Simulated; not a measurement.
Ra II, configuration [Rn] 7s1.

All-electron calculation, scalar-relativistic Kohn-Sham, LDA (Slater exchange, Perdew-Wang correlation), spin-polarised, spherical densities, point nucleus; open shells are filled with parallel spins first (spin-orbit coupling, left out, can overturn this in heavy ions). Program: a radial shooting solver on a logarithmic mesh with Libxc functionals.

Energy parts (hartree):
| part | energy |
|---|---|
| total | -24961.3278 |
| kinetic | 28873.4836 |
| electron-nucleus | -62794.4497 |
| Hartree | 9383.0727 |
| exchange-correlation | -423.4344 |

Orbitals (lengths in bohr, moments of r in powers of bohr; r(90%) holds 90 % of the orbital's charge):
[
 {"orbital": "1s up", "occ.": "1", "eigenvalue (hartree)": "-3828.214", "<r>": "0.01456", "<1/r>": "113.7", "r(90%)": "0.0268"},
 {"orbital": "1s down", "occ.": "1", "eigenvalue (hartree)": "-3828.214", "<r>": "0.01456", "<1/r>": "113.7", "r(90%)": "0.0268"},
 {"orbital": "2s up", "occ.": "1", "eigenvalue (hartree)": "-703.7560", "<r>": "0.06119", "<1/r>": "26.75", "r(90%)": "0.0954"},
 {"orbital": "2s down", "occ.": "1", "eigenvalue (hartree)": "-703.7559", "<r>": "0.06119", "<1/r>": "26.75", "r(90%)": "0.0954"},
 {"orbital": "2p up", "occ.": "3", "eigenvalue (hartree)": "-592.9585", "<r>": "0.05641", "<1/r>": "22.82", "r(90%)": "0.0922"},
 {"orbital": "2p down", "occ.": "3", "eigenvalue (hartree)": "-592.9584", "<r>": "0.05641", "<1/r>": "22.82", "r(90%)": "0.0922"},
 {"orbital": "3s up", "occ.": "1", "eigenvalue (hartree)": "-174.7155", "<r>": "0.1579", "<1/r>": "9.887", "r(90%)": "0.232"},
 {"orbital": "3s down", "occ.": "1", "eigenvalue (hartree)": "-174.7154", "<r>": "0.1579", "<1/r>": "9.887", "r(90%)": "0.232"},
 {"orbital": "3p up", "occ.": "3", "eigenvalue (hartree)": "-143.6087", "<r>": "0.1612", "<1/r>": "8.769", "r(90%)": "0.241"},
 {"orbital": "3p down", "occ.": "3", "eigenvalue (hartree)": "-143.6085", "<r>": "0.1612", "<1/r>": "8.769", "r(90%)": "0.241"},
 {"orbital": "3d up", "occ.": "5", "eigenvalue (hartree)": "-114.7914", "<r>": "0.1463", "<1/r>": "8.179", "r(90%)": "0.226"},
 {"orbital": "3d down", "occ.": "5", "eigenvalue (hartree)": "-114.7912", "<r>": "0.1463", "<1/r>": "8.179", "r(90%)": "0.226"},
 {"orbital": "4s up", "occ.": "1", "eigenvalue (hartree)": "-42.99255", "<r>": "0.3440", "<1/r>": "4.297", "r(90%)": "0.492"},
 {"orbital": "4s down", "occ.": "1", "eigenvalue (hartree)": "-42.99233", "<r>": "0.3440", "<1/r>": "4.297", "r(90%)": "0.492"},
 {"orbital": "4p up", "occ.": "3", "eigenvalue (hartree)": "-32.81737", "<r>": "0.3690", "<1/r>": "3.814", "r(90%)": "0.533"},
 {"orbital": "4p down", "occ.": "3", "eigenvalue (hartree)": "-32.81713", "<r>": "0.3690", "<1/r>": "3.814", "r(90%)": "0.533"},
 {"orbital": "4d up", "occ.": "5", "eigenvalue (hartree)": "-21.97019", "<r>": "0.3845", "<1/r>": "3.443", "r(90%)": "0.570"},
 {"orbital": "4d down", "occ.": "5", "eigenvalue (hartree)": "-21.96993", "<r>": "0.3845", "<1/r>": "3.443", "r(90%)": "0.570"},
 {"orbital": "4f up", "occ.": "7", "eigenvalue (hartree)": "-10.23759", "<r>": "0.3877", "<1/r>": "3.087", "r(90%)": "0.606"},
 {"orbital": "4f down", "occ.": "7", "eigenvalue (hartree)": "-10.23732", "<r>": "0.3877", "<1/r>": "3.087", "r(90%)": "0.606"},
 {"orbital": "5s up", "occ.": "1", "eigenvalue (hartree)": "-9.12612", "<r>": "0.7309", "<1/r>": "1.897", "r(90%)": "1.03"},
 {"orbital": "5s down", "occ.": "1", "eigenvalue (hartree)": "-9.12560", "<r>": "0.7309", "<1/r>": "1.897", "r(90%)": "1.03"},
 {"orbital": "5p up", "occ.": "3", "eigenvalue (hartree)": "-6.07768", "<r>": "0.8254", "<1/r>": "1.636", "r(90%)": "1.18"},
 {"orbital": "5p down", "occ.": "3", "eigenvalue (hartree)": "-6.07702", "<r>": "0.8254", "<1/r>": "1.636", "r(90%)": "1.18"},
 {"orbital": "5d up", "occ.": "5", "eigenvalue (hartree)": "-2.75726", "<r>": "0.9962", "<1/r>": "1.323", "r(90%)": "1.46"},
 {"orbital": "5d down", "occ.": "5", "eigenvalue (hartree)": "-2.75626", "<r>": "0.9961", "<1/r>": "1.323", "r(90%)": "1.46"},
 {"orbital": "6s up", "occ.": "1", "eigenvalue (hartree)": "-1.50438", "<r>": "1.670", "<1/r>": "0.7822", "r(90%)": "2.38"},
 {"orbital": "6s down", "occ.": "1", "eigenvalue (hartree)": "-1.50235", "<r>": "1.668", "<1/r>": "0.7829", "r(90%)": "2.38"},
 {"orbital": "6p up", "occ.": "3", "eigenvalue (hartree)": "-0.82359", "<r>": "2.088", "<1/r>": "0.6149", "r(90%)": "3.03"},
 {"orbital": "6p down", "occ.": "3", "eigenvalue (hartree)": "-0.81896", "<r>": "2.076", "<1/r>": "0.6180", "r(90%)": "3.01"},
 {"orbital": "7s up", "occ.": "1", "eigenvalue (hartree)": "-0.30093", "<r>": "4.231", "<1/r>": "0.2954", "r(90%)": "6.04"},
 {"orbital": "7s down", "occ.": "0", "eigenvalue (hartree)": "-0.27888", "<r>": "4.258", "<1/r>": "0.2948", "r(90%)": "6.13"}
]

The highest occupied level is 7s up at -8.189 eV. Spin moment in Bohr magnetons: 1.

The run behind this needed 0.37 s on one thread (processor not recorded).
